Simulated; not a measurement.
Input (CAM-B3LYP/def2-TZVPD):

Input:
```yaml
crystal:
  periodic: [false, false, false]
  atoms:
    - {symbol: C, position_ang: [-1.59583230, 0.13556636, -0.07499087]}
    - {symbol: C, position_ang: [-0.31945262, -0.47689888, -0.52507877]}
    - {symbol: N, position_ang: [0.81530058, 0.04962629, 0.15367919]}
    - {symbol: C, position_ang: [1.73562988, 0.48689262, 0.71801204]}
    - {symbol: H, position_ang: [-1.61765317, 0.81705980, 0.76026483]}
    - {symbol: H, position_ang: [-2.51384881, -0.14461706, -0.56974995]}
    - {symbol: H, position_ang: [-0.32715911, -1.56461878, -0.37225552]}
    - {symbol: H, position_ang: [-0.17051277, -0.32856872, -1.60166805]}
basis:
  gaussian:
    orbitals: def2-TZVPD
hamiltonian:
  xc: {name: CAM-B3LYP}
magnetization: {spin_polarized: true, initial_magnetization: 1}
output: {forces: true}
```

Output:

```
Functional definition: CAM-B3LYP
integrals: 0.08 GiB planned
905 factors; their error is unknown
integrals: 0.12 GiB planned
383 factors; integrals over basis functions are off by at most 2.6e-5 eV
mean field: 1.19 GiB planned
mean field evaluation 1: about -4658.2593 eV, gradient 3.1e1 eV
mean field evaluation 2: about -4658.5743 eV, gradient 3.0e1 eV
mean field evaluation 4: about -4662.2406 eV, gradient 1.3e0 eV
mean field evaluation 8: about -4662.2498 eV, gradient 3.8e-2 eV
mean field evaluation 16: about -4662.2364 eV, gradient 8.6e-5 eV
mean field -4662.23635473 eV, -171.3340258592 hartree, gradient 1.5e-5 eV, S^2 0.754309; 0 other end points of the search recorded, 0 dependent functions left out
the calculation of the forces begins
reference -4662.23647895 eV, -171.3340304239 hartree; 15, 14 occupied and 169, 170 virtual orbitals, 905 factors
Total energy: -4662.23647895 eV, -171.3340304239 hartree
Atom 0 at    -1.595832     0.135566    -0.074991 Å, force     0.086474    -0.043891    -0.030408 eV/Å
Atom 1 at    -0.319453    -0.476899    -0.525079 Å, force    -0.031608    -0.011308    -0.012937 eV/Å
Atom 2 at     0.815301     0.049626     0.153679 Å, force     0.435508     0.225933     0.288228 eV/Å
Atom 3 at     1.735630     0.486893     0.718012 Å, force    -0.498254    -0.242621    -0.312612 eV/Å
Atom 4 at    -1.617653     0.817060     0.760265 Å, force     0.005350    -0.005715    -0.007268 eV/Å
Atom 5 at    -2.513849    -0.144617    -0.569750 Å, force     0.017572     0.001274     0.005139 eV/Å
Atom 6 at    -0.327159    -1.564619    -0.372256 Å, force    -0.004916     0.071008     0.003876 eV/Å
Atom 7 at    -0.170513    -0.328569    -1.601668 Å, force    -0.010127     0.005321     0.065981 eV/Å
Dipole moment:    -0.636012    -0.306099    -0.382638 e Å
```

It need not be the lowest isomer of its formula.
